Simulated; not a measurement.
Computed with an electronic-structure code on PBE0-D4/def2-TZVP structures; ΔE is electronic, products minus reactants. CCSD(T)/CBS adds triple-zeta CCSD(T) − MP2 to the extrapolated MP2 energy (def2 sets, frozen cores). This one scheme is used for every species. DFT in def2-TZVPP. Close contacts that the SMILES don't draw, and that count in the energies: O···B 1.75 Å in `BC(C)=O`; O···B 1.66 Å in `BC(=O)N=C`.

Reaction (substitution at a C–C bond): `BC(C)=O` + `C=N` → `BC(=O)N=C` + CH₄

```csv
level,ΔE (kJ/mol)
PBE0-D4,-32.6
r2SCAN0-D4,-32.0
PBE,-39.8
BHLYP,-22.7
HF/def2-SVP,-17.5
CCSD/def2-SVP,-20.8
HF/def2-TZVPP,-9.9
SCS-MP2/def2-TZVPP,-15.8
```

**Question.** What does CCSD(T)/CBS give? (An estimate is asked.)

**Answer.** The program gave: -15.5 kJ/mol. The listed levels differ from it by -17.1, -16.5, -24.3, -7.2, -2.0, -5.3, 5.6, -0.3 kJ/mol.

Largest T1 diagnostic among the species: 0.018.

Leaving LDA and LC-ωPBE aside and taking each functional with its dispersion term where it has one, the values, not all of them listed here, spread over 19.5 kJ/mol, from PBE-D4 to ωB97M-V. LDA lies −10.5 kJ/mol from PBE without D4. From r2SCAN to r2SCAN0 (25 % exact exchange), in def2-TZVPP and without D4, ΔE moves by +6.5 kJ/mol. At CCSD(T), def2-SVP lies −8.7 kJ/mol from the extrapolated value and def2-TZVPP −0.9 kJ/mol.

CCSD(T)/CBS has its own doubt, a few kJ/mol and more with outer-core shells, so smaller differences from it don't rank the levels.

Wall times of runs on species here (5 to 9 atoms): CCSD(T)/def2-SVP single point (4 runs), 0.2 to 4.1 s each; LC-wPBE/def2-TZVPP single point (2 runs), 1.9 to 2.6 s each; wB97M-V/def2-TZVPP single point (4 runs), 0.9 to 11 s each; PBE0-D4/def2-TZVP vibrational analysis (4 runs), 1.7 s to 1.9 min each. They ran on 2 threads of Arm Neoverse V2 (where recorded). Some hosts were shared, and the program was a development build.
